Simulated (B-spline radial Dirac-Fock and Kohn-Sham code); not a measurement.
# Conversion-electron coefficients: Rf, 12.4 keV

Z = 104 (rutherfordium), transition energy 12.4 keV. The computed values come from an atomic code on a B-spline grid: a Dirac-Hartree-Slater potential of the neutral atom with a Latter tail (no hole, which puts coefficients of high multipoles low close above an edge), finite nucleus with surface currents. The K shell is not open to conversion at this energy. Subshells that would emit electrons below 1 keV are left out.

| subshell | electron energy (keV) | E2 | E4 | M1 | M2 | M4 |
| --- | --- | --- | --- | --- | --- | --- |
| M1 | 4.24 | 2210 | 1.78e+06 | 1260 | 514000 | 2.23e+09 |
| M2 | 4.66 | 97600 | 1.74e+09 | 202 | 19400 | 1.47e+07 |
| M3 | 6.39 | 94300 | 1.32e+09 | 5.12 | 344000 | 1.85e+11 |
| M4 | 7.06 | 1650 | 1.24e+10 | 0.990 | 7460 | 9.85e+08 |
| M5 | 7.39 | 777 | 1.49e+10 | 0.460 | 201 | 9.25e+10 |
| total |  | 272000 | 4.55e+10 | 2040 | 1.24e+06 | 4.15e+11 |

Task: For a pure E2 transition, what fraction of decays emits a photon?

Result: 1/(1 + α) = 3.67e-06 with the total α = 272000; the total includes the outer subshells that are not listed.
